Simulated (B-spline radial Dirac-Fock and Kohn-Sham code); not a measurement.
X-ray scattering factor of No⁵¹⁺

System: No⁵¹⁺, configuration 1s2 2s2 2p6 3s2 3p6 3d10 4s2 4p6 4d10 4f5.

Model: Dirac-Fock densities. Program: a B-spline atomic structure program. f₀ is the Fourier transform of the spherical electron density, S the Waller-Hartree incoherent function, and s = sin θ/λ. The electron scattering factor follows from the Mott-Bethe formula f_e = 0.023934 Å⁻¹·(Z − f₀)/s².

```
s (Å⁻¹)      f₀       S  f_e (Å)
      0  51.000   0.000        –
   0.09  50.862   0.105  151.104
   0.11  50.794   0.156  101.287
   0.13  50.712   0.218   72.634
   0.16  50.565   0.328   48.088
    0.2  50.323   0.511   30.921
   0.25  49.948   0.791   19.933
   0.31  49.396   1.202   13.101
   0.38  48.618   1.776    8.848
   0.47  47.423   2.645    5.913
   0.59  45.534   3.993    3.882
   0.73  42.993   5.757    2.650
    0.9  39.588   8.046    1.844
   1.11  35.207  10.900    1.297
   1.38  29.822  14.373    0.907
    1.7  24.430  18.068    0.642
   2.11  19.496  22.208    0.444
   2.61  15.909  26.525    0.302
   3.23  13.280  30.814    0.204
      4  10.703  34.703    0.137
   4.95   8.007  38.084    0.092
   6.13   5.929  41.095    0.061
   7.58   4.774  43.702    0.041
```

f₀ starts at the number of electrons, 51, and has fallen to half at s ≈ 1.64 Å⁻¹. The sum of ⟨r²⟩ over the electrons is 2.320 bohr². For an ion f_e diverges as s goes to zero, because of the net charge.

Values without a named source are computed, but for edge energies of neutral atoms, which are taken from tables.
